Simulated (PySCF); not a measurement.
Isomers of C3H11NSi2, from PySCF 2.14.0, PBE0-D3(BJ)/def2-SVP geometry optimisation, gas phase. One conformer each, no zero-point energy, no frequencies.

**Question.** Which isomer lies lowest at this level?
A. `[CH2:1]=[CH:2][CH2:3][Si@H:4]([NH2:5])[SiH3:6]` with C1–C2–C3–Si4 -110°, C2–C3–Si4–N5 53°, C3–Si4–N5–H 40° and -171°: A = 3087, B = 1277, C = 1115 MHz, dipole 1.47 D
B. `[CH3:1][NH:2][CH:3]1[SiH2:4][CH2:5][SiH2:6]1` with C1–N2–C3–Si4 -173°, N2–C3–Si4–C5 144°, C3–Si4–C5–Si6 -20°, Si4–C5–Si6–C3 20°, N2–C3–Si6–C5 -144°: A = 3721, B = 1668, C = 1234 MHz, dipole 1.13 D
C. `[CH3:1][NH:2][SiH:3]1[CH2:4][SiH2:5][CH2:6]1` with C1–N2–Si3–C4 -165°: A = 4791, B = 1378, C = 1237 MHz, dipole 1.42 D
D. `[CH2:1]=[CH:2][CH2:3][SiH2:4][SiH2:5][NH2:6]` with C1–C2–C3–Si4 106°, C2–C3–Si4–Si5 171°, C3–Si4–Si5–N6 -58°, Si4–Si5–N6–H -56° and 166°: A = 5517, B = 880.8, C = 825.0 MHz, dipole 1.70 D

**Answer.** C. That is `CN[SiH]1C[SiH2]C1`, 18.4 kcal/mol below the next.

```tsv
SMILES	mapped SMILES	E (Eh)	relative (kcal/mol)	relative (kJ/mol)	dipole (D)
CN[SiH]1C[SiH2]C1	[CH3:1][NH:2][SiH:3]1[CH2:4][SiH2:5][CH2:6]1	-753.94921	0.0	0.0	1.42
C=CC[Si@H](N)[SiH3]	[CH2:1]=[CH:2][CH2:3][Si@H:4]([NH2:5])[SiH3:6]	-753.91981	18.4	77.2	1.47
C=CC[SiH2][SiH2]N	[CH2:1]=[CH:2][CH2:3][SiH2:4][SiH2:5][NH2:6]	-753.91785	19.7	82.3	1.70
CNC1[SiH2]C[SiH2]1	[CH3:1][NH:2][CH:3]1[SiH2:4][CH2:5][SiH2:6]1	-753.90324	28.8	120.7	1.13
```

Time and hardware: 4 timed runs behind this (PBE0-D3(BJ)/def2-SVP geometry optimisation; inputs of 17 atoms) took 51 s to 3 min of wall time each, on one thread (processor not recorded).
